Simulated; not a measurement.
All-electron atom: Cm3+ in [Xe] 4f14 5d10 5f9 6p6 (not the ground configuration). All-electron calculation, Dirac Kohn-Sham, LDA (Slater exchange, Perdew-Wang correlation), spin-unpolarised, spherical densities, point nucleus; open shells fill j = l - 1/2 first. Program: a radial shooting solver on a logarithmic mesh with Libxc functionals.

Radial electron density D(r) = 4 pi r^2 rho(r):

r (bohr)  D(r) (e/bohr)
0.001689          54.49
0.001951          63.60
0.002271          74.25
0.002623          85.18
0.003029          96.71
0.003526          109.2
0.004072          120.7
0.004703          131.4
0.005475          141.1
0.006323          148.0
0.007361          152.0
0.008502          152.6
0.009818          150.0
0.01143           144.7
0.0132            138.9
0.01524           134.2
0.01775           133.2
0.0205            137.7
0.02367           147.9
0.02756           163.0
0.03182           177.3
0.03705           186.7
0.04279           186.2
0.04941           176.6
0.05753           162.1
0.06644           152.9
0.07673           155.2
0.08932           168.8
0.1032            181.8
0.1201            181.2
0.1387            162.2
0.1602            135.4
0.1865            117.7
0.2153            120.3
0.2487            132.0
0.2895            133.4
0.3344            114.5
0.3862            84.46
0.4496            58.49
0.5192            47.60
0.6044            45.29
0.698             42.72
0.8061            36.11
0.9385            27.12
1.084             19.92
1.252             14.94
1.457             11.20
1.683             8.120
1.944             5.295
2.263             2.878
2.613             1.352
3.042            0.4935
3.513            0.1525
4.057           0.03738
4.723          0.006487
5.455         0.0009418

D(r) has 4 maxima, at r = 0.00810, 0.0395, 0.111, 0.272 bohr, and minima at 0.0169, 0.0697, 0.196 bohr, inside which lie 2.09, 10.85, 30.26 electrons.

Time and hardware: the calculation behind this needed 0.24 s (wall time) on one thread (processor not recorded).
